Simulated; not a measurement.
Reactions of `[AlH2][O]C=N[SiH3]`.

Program: an electronic-structure code. Geometries: PBE0-D4/def2-TZVP. ΔE: electronic, gas phase. CCSD(T)/CBS is the MP2 limit (def2-TZVPP, def2-QZVPP) plus CCSD(T) − MP2 in def2-TZVPP, frozen cores. This one scheme is used for every species, atoms too. Double bonds are as drawn, so ΔE can hold a change between cis and trans. Functionals use def2-TZVPP. B3LYP here is the variant with VWN-RPA as its local correlation; programs differ in this. Open shells (•) are unrestricted, without spin–orbit coupling. Spin–orbit coupling would lower the free atoms: a little for Al, C, O, Si. Bonds to Se are less sure, by a few kJ/mol each and by 10 to 20 or more in all where they break to atoms, as the def2 sets lack core-valence functions. Scalar relativity is left out up to krypton. One conformer a species, not always the lowest. Close contacts that the SMILES don't draw, and that count in the energies: Al···S 2.51 Å in `N=CS[CH2][AlH2]`.

| reaction | PBE0-D4 (kJ/mol) | ωB97X-V (kJ/mol) | B3LYP-D4 (kJ/mol) |
| --- | --- | --- | --- |
| `[AlH2][O]/C=N\[SiH3]` → `N=C[O][AlH2]` + `[SiH2]` | 289 | 291 | 279 |
| `[AlH2][O]/C=N\[SiH3]` + H₂Se → `[SiH3]/N=C\[SeH]` + `[OH][AlH2]` | 6 | 15 | 5 |
| `[AlH2][O]/C=N\[SiH3]` + `N#CO` → `N#CO[SiH3]` + `N=C[O][AlH2]` | -39 | -46 | -45 |
| `[AlH2][O]/C=N\[SiH3]` → Al• + C• + 6 H• + N• + O• + Si• | 3765 | 3823 | 3807 |
| `[AlH2][O]/C=N\[SiH3]` + `N=C[SeH]` → `[AlH2]/[N]=C\[SeH]` + `O/C=N/[SiH3]` | 11 | 21 | 15 |
| `[AlH2][O]/C=N\[SiH3]` + `O[Si](O)(F)Cl` → `O[Si](F)(Cl)O[SiH3]` + `N=C[O][AlH2]` | -52 | -57 | -58 |
| `[AlH2][O]/C=N\[SiH3]` + `BN[SiH2]Cl` → `BN([SiH3])[SiH2]Cl` + `N=C[O][AlH2]` | 8 | 7 | 9 |
| `[AlH2][O]/C=N\[SiH3]` + `O=C[SiH](O)Cl` → `O=C[SiH](Cl)O[SiH3]` + `N=C[O][AlH2]` | -51 | -57 | -58 |
| `[AlH2][O]/C=N\[SiH3]` + `CSC=N` → `N=CS[CH2][AlH2]` + `O/C=N/[SiH3]` | 104 | 117 | 122 |
| `[AlH2][O]/C=N\[SiH3]` + `CC(N)=S` → `CC(=S)[NH][AlH2]` + `O/C=N/[SiH3]` | 24 | 29 | 30 |

**Question.** Give the CCSD(T)/CBS values in the same order. (Best estimate.)

**Answer.** The calculation gave: 280, 1, -47, 3799, 21, -59, 3, -59, 116, 26 kJ/mol.

Largest T1 diagnostic: 0.018, for Al•.

Wall times of runs on species here (3 to 12 atoms): PBE0-D4/def2-TZVPP single point (21 runs), 0.25 to 5.5 s each on 2 to 4 threads, plus one NVIDIA H100 GPU for one of the runs; wB97X-V/def2-TZVPP single point (21 runs), 0.7 to 14 s each on 2 to 4 threads, plus one NVIDIA H100 GPU for one of the runs; PBE0-D4/def2-TZVP relaxation (21 runs), 1.3 s to 1.9 min each on 2 to 4 threads, plus one NVIDIA H100 GPU for 2 of the runs; PBE0-D4/def2-TZVP vibrational analysis (15 runs), 0.9 s to 3.4 min each on 2 to 4 threads. They ran on various AMD EPYC, Arm Neoverse and Intel Xeon processors (where recorded). Some hosts and some GPUs were shared, so the times are rough. The program was a development build.
